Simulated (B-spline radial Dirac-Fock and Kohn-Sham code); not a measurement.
**Form factor and incoherent scattering function of Ho⁷⁺**

System: Ho⁷⁺, configuration 1s2 2s2 2p6 3s2 3p6 3d10 4s2 4p6 4d10 4f9 5s2 5p3.

Level of theory: configuration-average Dirac-Fock orbitals; a radial atomic solver. f₀ is the Fourier transform of the spherical electron density, S the Waller-Hartree incoherent function, and s = sin θ/λ. The electron scattering factor follows from the Mott-Bethe formula f_e = 0.023934 Å⁻¹·(Z − f₀)/s².

```
s (Å⁻¹)      f₀       S  f_e (Å)
      0  60.000   0.000        –
   0.07  59.208   0.813   38.059
   0.09  58.705   1.314   24.510
   0.11  58.091   1.910   17.622
   0.14  56.984   2.943   12.231
   0.17  55.683   4.094    9.372
   0.22  53.193   6.131    6.828
   0.27  50.453   8.169    5.433
   0.33  47.053  10.484    4.384
   0.41  42.645  13.290    3.468
   0.51  37.666  16.417    2.699
   0.63  32.604  19.776    2.074
   0.78  27.525  23.524    1.553
   0.97  22.751  27.693    1.126
    1.2  18.930  32.095    0.799
   1.48  16.063  36.576    0.557
   1.83  13.516  40.750    0.382
   2.27  10.686  44.369    0.262
   2.81   7.900  47.506    0.179
   3.48   5.889  50.323    0.121
   4.31   4.748  52.797    0.080
   5.33   3.861  54.873    0.053
    6.6   2.878  56.516    0.035
```

f₀ starts at the number of electrons, 60, and has fallen to half at s ≈ 0.71 Å⁻¹. The sum of ⟨r²⟩ over the electrons is 22.30 bohr². For an ion f_e diverges as s goes to zero, because of the net charge.

Values without a named source are computed, but for edge energies of neutral atoms, which are taken from tables.
